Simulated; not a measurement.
LiCp (C₅H₅Li). The state is a triplet with charge 0. Geometry PBE0-D4/def2-SVP, that of the neutral singlet; atoms count from 1.

```xyz
11

Li   -1.445    0.056   -0.590
C     0.518    0.738   -0.814
C     0.490   -0.678   -0.881
C    -0.028   -1.164    0.346
C    -0.322   -0.049    1.170
C     0.016    1.127    0.453
H     0.884    1.409   -1.592
H     0.831   -1.287   -1.719
H    -0.156   -2.213    0.617
H    -0.716   -0.089    2.186
H    -0.072    2.150    0.822
```

At PBE0-D4/def2-TZVP a singlet of charge 0 lies 4.16 eV below the triplet at the same geometry.

**Question.** Estimate the Mulliken populations from the PBE0/def2-TZVP orbitals of the program.

**Answer.** 
| atom | charge (e) | spin (α − β) |
| --- | --- | --- |
| Li1 | -0.21 | 1.12 |
| C2 | -0.11 | 0.30 |
| C3 | -0.18 | -0.13 |
| C4 | -0.05 | 0.58 |
| C5 | -0.19 | -0.18 |
| C6 | -0.09 | 0.37 |
| H7 | 0.17 | -0.02 |
| H8 | 0.16 | 0.00 |
| H9 | 0.17 | -0.03 |
| H10 | 0.16 | 0.00 |
| H11 | 0.17 | -0.02 |
Mulliken values and Mayer orders depend strongly on the basis.

**Question.** Where does the spin sit?

**Answer.** Summed by element: Li 1.12, C 0.95, H -0.07, of 2 unpaired in all. Largest on single atoms: Li1 1.12, C4 0.58, C6 0.37.

**Question.** And the Mayer bond orders between bonded heavy atoms (over 0.3)?

**Answer.** C2–C3 1.55 (1.42 Å); C2–C6 1.10 (1.42 Å); C3–C4 1.19 (1.42 Å); C4–C5 1.23 (1.42 Å); C5–C6 1.50 (1.42 Å).
